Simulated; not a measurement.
## Ligand exchange: C6H3FZr + C4H11BO → C6H4OZr + C4H10BF

Gas-phase species: C6H3FZr `C#[C][Zr]([F])([C]#C)[C]#C`, singlet; C4H11BO `CCB(O)CC`, singlet; C6H4OZr `C#[C][Zr]([OH])([C]#C)[C]#C`, singlet; C4H10BF `CCB(F)CC`, singlet. The partners trade F for OH: Zr–F and B–OH bonds give way to Zr–OH and B–F.

Shapes, held fixed at every level: PBE0-D4/def2-TZVP. Flexible molecules stand in one conformer, not always the lowest. Programs: an electronic-structure code. Electronic energies: no zero-point or thermal term.

Q: Estimate ΔE of this reaction.

A: MP2/def2-TZVPP gives ΔE = +21.2 kJ/mol; the levels span +19.3 to +26.6. The median of the levels is +22.5. No measured value is set beside it here. For atoms past krypton def2 sets carry core potentials with scalar relativity. Outer-core shells of Zr are correlated, in sets that cover them unevenly.

```
               level                    kind  ΔE (kJ/mol)
r2SCAN-D4/def2-TZVPP                meta-GGA        +26.6
 B3LYP-D4/def2-TZVPP           global hybrid        +25.1
 BHLYP-D4/def2-TZVPP           global hybrid        +19.3
  wB97M-V/def2-TZVPP  range-separated hybrid        +22.5
        MP2/def2-SVP     perturbation theory        +22.2
    CCSD(T)/def2-SVP   coupled cluster or CI        +22.9
      MP2/def2-TZVPP     perturbation theory        +21.2
```

Time and hardware: 27 timed runs behind this (inputs of 11 to 17 atoms) took 2.3 s to 7.4 min of wall time each (median 9 s), on 2 to 8 threads of various AMD EPYC, Arm Neoverse and Intel Xeon processors, plus one NVIDIA H100 GPU for 7 of the runs. The hosts and some GPUs were shared, so the times are rough. The program was a development build.
